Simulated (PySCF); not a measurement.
Isomers of C2H9GeNOSi, mass 164.967 u with the commonest isotopes. Method: PBE0-D3(BJ)/def2-SVP geometry optimisation, gas phase (PySCF). One conformer each, none proved a minimum here; rigid rotors.

Question: Order these by rotational constant A, largest first.
A. `[CH3:1]/[N:2]=[CH:3]\[SiH2:4][O:5][GeH3:6]` with N2–C3–Si4–O5 -178°, C3–Si4–O5–Ge6 70°
B. `[CH3:1][C:2](=[O:3])[SiH2:4][NH:5][GeH3:6]` with C1–C2–Si4–N5 6°, C2–Si4–N5–Ge6 -99°
C. `[CH3:1][C:2](=[O:3])[N:4]([SiH3:5])[GeH3:6]` with C1–C2–N4–Si5 0°

Answer: A (5841 MHz), B (4318 MHz), C (2391 MHz).

Question: Order these by dipole moment, smallest first.
A. `[CH3:1]/[N:2]=[CH:3]\[SiH2:4][O:5][GeH3:6]` with N2–C3–Si4–O5 -178°, C3–Si4–O5–Ge6 70°
B. `[CH3:1][C:2](=[O:3])[SiH2:4][NH:5][GeH3:6]` with C1–C2–Si4–N5 6°, C2–Si4–N5–Ge6 -99°
C. `[CH3:1][C:2](=[O:3])[N:4]([SiH3:5])[GeH3:6]` with C1–C2–N4–Si5 0°

Answer: A (1.36 D), C (2.36 D), B (3.42 D).

Question: Order these by rotational constant C, smallest first.
A. `[CH3:1][C:2](=[O:3])[SiH2:4][NH:5][GeH3:6]` with C1–C2–Si4–N5 6°, C2–Si4–N5–Ge6 -99°
B. `[CH3:1]/[N:2]=[CH:3]\[SiH2:4][O:5][GeH3:6]` with N2–C3–Si4–O5 -178°, C3–Si4–O5–Ge6 70°
C. `[CH3:1][C:2](=[O:3])[N:4]([SiH3:5])[GeH3:6]` with C1–C2–N4–Si5 0°

Answer: B (598.0 MHz), A (646.7 MHz), C (926.3 MHz).

```csv
SMILES,point group,Ia (u·Å²),Ib (u·Å²),Ic (u·Å²),κ,μa (D),μb (D),μc (D)
C/N=C\[SiH2][O][GeH3],C1,86.52,793.55,845.07,-0.99,0.91,0.35,0.95
CC(=O)[SiH2][NH][GeH3],C1,117.03,712.41,781.44,-0.97,2.76,1.33,1.53
CC(=O)[N]([SiH3])[GeH3],Cs,211.40,349.86,545.59,-0.29,1.27,1.99,0.00
```

Time and hardware: 3 timed runs behind this (PBE0-D3(BJ)/def2-SVP geometry optimisation; inputs of 15 atoms) took 92 s to 2.8 min of wall time each, on one thread of AMD EPYC 9R45 (where recorded). Some hosts were shared with other jobs, which can slow a run.
